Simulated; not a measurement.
Relaxation of HfI4 (intended: SMILES [I][Hf]([I])([I])[I]; every atom displaced at random, sigma 0.30 A). Method: PBE-D3(BJ)/def2-TZVP with def2 ECPs, restricted.

Input:
```yaml
crystal:
  periodic: [false, false, false]
  atoms:
    - { symbol: Hf, position_ang: [0.0585, -0.3212, 0.036] }
    - { symbol: I, position_ang: [1.9554, -0.6476, -1.5033] }
    - { symbol: I, position_ang: [0.793, 0.2533, 2.4917] }
    - { symbol: I, position_ang: [-1.2679, 2.5927, -1.0668] }
    - { symbol: I, position_ang: [-1.5389, -1.8772, 0.0424] }
basis:
  gaussian: { orbitals: def2-TZVP }
hamiltonian:
  xc: pbe
  dispersion: d3bj
magnetization:
  spin_polarized: false
relax:
  f_tol: 0.004
  max_steps: 150
  escape_saddle: false
```

Output:

```
[...]
integrals: 0.26 GiB planned
1813 factors; their error is unknown
mean field: 1.32 GiB planned
mean field evaluation 1: about -33710.7728 eV, gradient 4.0e1 eV
mean field evaluation 2: about -33692.7272 eV, gradient 9.6e1 eV
mean field evaluation 4: about -33714.3683 eV, gradient 4.4e0 eV
mean field evaluation 8: about -33714.4102 eV, gradient 1.1e-1 eV
mean field evaluation 16: about -33714.3836 eV, gradient 2.0e-3 eV
mean field -33714.38360332 eV, -1238.9807449920 hartree, gradient 4.0e-5 eV, S^2 0.000000; 0 other end points of the search recorded, 0 dependent functions left out
the calculation of the forces begins
reference -33714.38364306 eV, -1238.9807464525 hartree; 56, 56 occupied and 184, 184 virtual orbitals, 1813 factors
relax step   1: F+E_penalty+E_count = -33714.67842341 eV  Δ(F+E_penalty+E_count) = +0.000e0 eV  max|allowed force component| = 1.103e1 eV/Å  Δτ_max = 0.0000 Å  (31 SCF iters, accepted)
these checks for a lower state are left out or cut short: starts, cluster_reference, orbital_swaps, neighbouring_geometries, increment
integrals: 0.26 GiB planned
1813 factors; their error is unknown
mean field: 1.30 GiB planned
mean field -33716.97112777 eV, -1239.0758347618 hartree, gradient 2.4e-5 eV, S^2 0.000000; 0 other end points of the search recorded, 0 dependent functions left out
the calculation of the forces begins
reference -33716.97116742 eV, -1239.0758362187 hartree; 56, 56 occupied and 184, 184 virtual orbitals, 1813 factors
relax step   2: F+E_penalty+E_count = -33717.25324508 eV  Δ(F+E_penalty+E_count) = -2.575e0 eV  max|allowed force component| = 3.025e0 eV/Å  Δτ_max = 0.1949 Å  (41 SCF iters, accepted)
these checks for a lower state are left out or cut short: starts, cluster_reference, orbital_swaps, neighbouring_geometries, increment
integrals: 0.26 GiB planned
1813 factors; their error is unknown
mean field: 1.30 GiB planned
mean field evaluation 32: about -33717.7355 eV, gradient 1.6e0 eV
mean field -33717.74914410 eV, -1239.1044263344 hartree, gradient 2.3e-5 eV, S^2 0.000000; 0 other end points of the search recorded, 0 dependent functions left out
the calculation of the forces begins
reference -33717.74918293 eV, -1239.1044277615 hartree; 56, 56 occupied and 184, 184 virtual orbitals, 1813 factors
relax step   3: F+E_penalty+E_count = -33718.03974345 eV  Δ(F+E_penalty+E_count) = -7.865e-1 eV  max|allowed force component| = 1.732e0 eV/Å  Δτ_max = 0.2000 Å  (36 SCF iters, accepted)
these checks for a lower state are left out or cut short: starts, cluster_reference, orbital_swaps, neighbouring_geometries, increment
integrals: 0.26 GiB planned
1813 factors; their error is unknown
mean field: 1.30 GiB planned
mean field -33717.99840274 eV, -1239.1135864205 hartree, gradient 1.0e-5 eV, S^2 0.000000; 0 other end points of the search recorded, 0 dependent functions left out
the calculation of the forces begins
reference -33717.99844131 eV, -1239.1135878380 hartree; 56, 56 occupied and 184, 184 virtual orbitals, 1813 factors
relax step   4: F+E_penalty+E_count = -33718.29207470 eV  Δ(F+E_penalty+E_count) = -2.523e-1 eV  max|allowed force component| = 5.568e-2 eV/Å  Δτ_max = 0.1596 Å  (36 SCF iters, accepted)
these checks for a lower state are left out or cut short: starts, cluster_reference, orbital_swaps, neighbouring_geometries, increment
integrals: 0.26 GiB planned
1813 factors; their error is unknown
mean field: 1.30 GiB planned
mean field -33717.99983268 eV, -1239.1136389698 hartree, gradient 2.4e-5 eV, S^2 0.000000; 0 other end points of the search recorded, 0 dependent functions left out
the calculation of the forces begins
reference -33717.99987128 eV, -1239.1136403885 hartree; 56, 56 occupied and 184, 184 virtual orbitals, 1813 factors
relax step   5: F+E_penalty+E_count = -33718.29263490 eV  Δ(F+E_penalty+E_count) = -5.602e-4 eV  max|allowed force component| = 2.682e-3 eV/Å  Δτ_max = 0.0100 Å  (31 SCF iters, accepted)
integrals: 0.26 GiB planned
1813 factors; their error is unknown
mean field: 1.30 GiB planned
mean field evaluation 64: about -33717.9998 eV, gradient 9.7e-2 eV
mean field -33717.99983268 eV, -1239.1136389698 hartree, gradient 2.3e-5 eV, S^2 0.000000; 1 other end points of the search recorded, 0 dependent functions left out
the calculation of the forces begins
reference -33717.99987128 eV, -1239.1136403885 hartree; 56, 56 occupied and 184, 184 virtual orbitals, 1813 factors
Total energy: -33718.29267351 eV, -1239.1244006717 hartree
Atom 0 at    -0.000045     0.000378    -0.000057 Å, force     0.000003    -0.000371     0.000202 eV/Å
Atom 1 at     2.087076    -0.638339    -1.573158 Å, force    -0.001608     0.000859     0.001384 eV/Å
Atom 2 at     0.859091     0.375630     2.521825 Å, force    -0.000568     0.000215    -0.002457 eV/Å
Atom 3 at    -1.145722     2.260867    -0.903866 Å, force     0.001178    -0.002682     0.001191 eV/Å
Atom 4 at    -1.800300    -1.998536    -0.044743 Å, force     0.000994     0.001979    -0.000320 eV/Å
Dipole moment:     0.000008    -0.000014    -0.000003 e Å
```

Vibrations at the relaxed geometry, end of the output:

```
1813 factors; their error is unknown
mean field: 1.30 GiB planned
mean field evaluation 224: about -33717.9998 eV, gradient 6.1e-6 eV
mean field -33717.99984614 eV, -1239.1136394643 hartree, gradient 1.2e-6 eV, S^2 0.000000; 0 other end points of the search recorded, 0 dependent functions left out
the calculation of the forces begins
reference -33717.99988502 eV, -1239.1136408932 hartree; 56, 56 occupied and 184, 184 virtual orbitals, 1813 factors
Total energy: -33718.29268586 eV, -1239.1244011259 hartree
Atom 0 at    -0.000045     0.000378    -0.000057 Å, force     0.000006    -0.000336     0.000095 eV/Å
Atom 1 at     2.087076    -0.638339    -1.573158 Å, force    -0.001612     0.000848     0.001466 eV/Å
Atom 2 at     0.859091     0.375630     2.521825 Å, force    -0.000582     0.000186    -0.002526 eV/Å
Atom 3 at    -1.145722     2.260867    -0.903866 Å, force     0.001170    -0.002698     0.001244 eV/Å
Atom 4 at    -1.800300    -1.998536    -0.044743 Å, force     0.001019     0.002000    -0.000279 eV/Å
Dipole moment:     0.000008    -0.000014    -0.000003 e Å
Vibrations: 42.84 42.85 49.65 49.66 49.67 159.84 210.37 210.39 210.40 cm⁻¹, zero-point energy 0.063583 eV
```

Outcome: the intended bonds are there; minimum. Spin–orbit coupling is left out, which matters for heavy atoms. Bonds are judged by distance (1.2 times the sum of covalent radii, 1.32 for bridging hydrogen, 1.5 where pieces are held stiffly; atoms across a flat four-ring of two O, N, S or halogen bridges, and doubly bridged s-block atoms, are not joined).
